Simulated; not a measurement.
The gradient vanishes at this geometry of hydrogen telluride (point group C2v).

```xyz
3

Te    -0.0269     0.7749     0.0144
H     -1.1517    -0.4302     0.1142
H      1.1786    -0.3447    -0.1287
```
Charge 0, spin multiplicity 1.

Q: Is this stationary point a minimum or a saddle point for frozen-core CCSD(T)/def2-TZVP with def2 ECPs, restricted? Give the evidence from the Hessian.

A: Minimum. Modes (cm⁻¹): 901, 2166, 2176. Frozen orbitals beyond the core potentials: 4.
